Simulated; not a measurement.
Reactions of C₂H₇NSSi (`[SiH3]C1NCS1`).

Program: an electronic-structure code. Geometries: PBE0-D4/def2-TZVP. ΔE: electronic, gas phase. CBS: MP2 limit from def2 TZ/QZ plus the TZ coupled-cluster correction, frozen cores. Functionals use def2-TZVPP. def2 core potentials past Kr. For Cd outer-core shells are correlated without core-valence functions, which leaves a few kJ/mol of doubt a bond. One conformer a species, not always the lowest.

| reaction | CCSD(T)/CBS(def2) (kJ/mol) |
| --- | --- |
| `[SiH3]C1NCS1` + `O[Si](O)(F)O[SiH3]` → `O[Si](F)(O[SiH3])O[SiH3]` + `C1NCS1` | -114 |
| `[SiH3]C1NCS1` + `N[SiH](N)Cl` → `N[SiH](Cl)N[SiH3]` + `C1NCS1` | -64 |
| `[SiH3]C1NCS1` + `NCS` → `[SiH3]NCS` + `C1NCS1` | ? |
| `[SiH3]C1NCS1` + `NC[SiH2]S` → `NC[SiH2]S[SiH3]` + `C1NCS1` | -73 |
| `[SiH3]C1NCS1` + `[OH][Cd][Cl]` → `[SiH3][O][Cd][Cl]` + `C1NCS1` | -115 |

Q: Fill in the missing values. (Estimate.)

A: Computed: `[SiH3]C1NCS1` + `NCS` → `[SiH3]NCS` + `C1NCS1`: -59.2 kJ/mol.

Largest T1 diagnostic: 0.015, for `[OH][Cd][Cl]`.

Wall-clock times of runs on species here: CCSD(T)/def2-TZVPP single point (12 runs), 7 s to 6.6 min each. They ran on 2 to 4 threads of various AMD EPYC, Arm Neoverse and Intel Xeon processors (where recorded), plus one NVIDIA H100 GPU for 2 of the runs. Some shared hosts and GPUs; development build.
